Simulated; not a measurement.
Reactions of CH6F2Si2, SMILES `C[SiH](F)[SiH2]F`.

Isolated molecules relaxed with PBE0-D4/def2-TZVP; ΔE leaves out vibrations. CCSD(T)/CBS is the MP2 limit (def2-TZVPP, def2-QZVPP) plus CCSD(T) − MP2 in def2-TZVPP, frozen cores. This one scheme is used for every species. DFT in def2-TZVPP. Open shells (•) are unrestricted, without spin–orbit coupling. For Ge outer-core shells are correlated without core-valence functions, which leaves a few kJ/mol of doubt a bond. Scalar relativity is left out up to krypton. One conformer a species, not always the lowest.

```json
{"reaction": "`C[SiH](F)[SiH2]F` + `[NH2][GeH2][F]` → `[CH3][GeH]([NH2])[F]` + `F[SiH2][SiH2]F`", "CCSD(T)/CBS(def2) (kJ/mol)": "6"}
{"reaction": "`C[SiH](F)[SiH2]F` + `N[SiH2][SiH3]` → `F[SiH2]N[SiH2][SiH3]` + `C[SiH2]F`", "CCSD(T)/CBS(def2) (kJ/mol)": "-103"}
{"reaction": "`C[SiH](F)[SiH2]F` + `N[SiH](O)F` → `O[SiH](F)N[SiH2]F` + `C[SiH2]F`", "CCSD(T)/CBS(def2) (kJ/mol)": "?"}
{"reaction": "`C[SiH](F)[SiH2]F` + `FC(F)Cl` → `F[SiH2]C(F)Cl` + `C[SiH](F)F`", "CCSD(T)/CBS(def2) (kJ/mol)": "-211"}
{"reaction": "`C[SiH](F)[SiH2]F` + `BO` → `BO[SiH](C)F` + `F[SiH3]`", "CCSD(T)/CBS(def2) (kJ/mol)": "?"}
{"reaction": "`C[SiH](F)[SiH2]F` + `F[SiH](F)S` → `F[SiH2]S[SiH](F)F` + `C[SiH2]F`", "CCSD(T)/CBS(def2) (kJ/mol)": "?"}
{"reaction": "`C[SiH](F)[SiH2]F` + `N[SiH3]` → `C[SiH](F)N[SiH3]` + `F[SiH3]`", "CCSD(T)/CBS(def2) (kJ/mol)": "-103"}
{"reaction": "`C[SiH](F)[SiH2]F` + H₂O → `C[SiH](O)F` + `F[SiH3]`", "CCSD(T)/CBS(def2) (kJ/mol)": "-132"}
{"reaction": "`C[SiH](F)[SiH2]F` + `O[SiH2][SiH3]` → `O[SiH2][SiH2][SiH2]F` + `C[SiH2]F`", "CCSD(T)/CBS(def2) (kJ/mol)": "-21"}
{"reaction": "`C[SiH](F)[SiH2]F` → `[CH3]`• + `F[SiH][SiH2]F`•", "CCSD(T)/CBS(def2) (kJ/mol)": "398"}
```

Q: Fill in the missing values. (Estimate.)

A: the program gave: `C[SiH](F)[SiH2]F` + `N[SiH](O)F` → `O[SiH](F)N[SiH2]F` + `C[SiH2]F`: -96.5 kJ/mol; `C[SiH](F)[SiH2]F` + `BO` → `BO[SiH](C)F` + `F[SiH3]`: -128.8 kJ/mol; `C[SiH](F)[SiH2]F` + `F[SiH](F)S` → `F[SiH2]S[SiH](F)F` + `C[SiH2]F`: -89.9 kJ/mol.

Largest T1 diagnostic: 0.015, for `F[SiH][SiH2]F`•.

Wall times of runs on species here (3 to 13 atoms): PBE0-D4/def2-TZVPP single point (25 runs), 0.2 to 7.5 s each on 2 to 4 threads, plus one NVIDIA H100 GPU for one of the runs; CCSD(T)/def2-QZVPP single point (9 runs), 1.4 to 49 s each on 2 to 4 threads, plus one NVIDIA H100 GPU for 4 of the runs; MP2/def2-QZVPP single point (16 runs), 3.3 to 28 s each on 2 to 4 threads, plus one NVIDIA H100 GPU for one of the runs; PBE0-D4/def2-TZVP vibrational analysis (18 runs), 0.8 s to 2.4 min each on 2 to 4 threads. They ran on various AMD EPYC and Arm Neoverse processors (where recorded). Some hosts and some GPUs were shared, and the program was a development build.
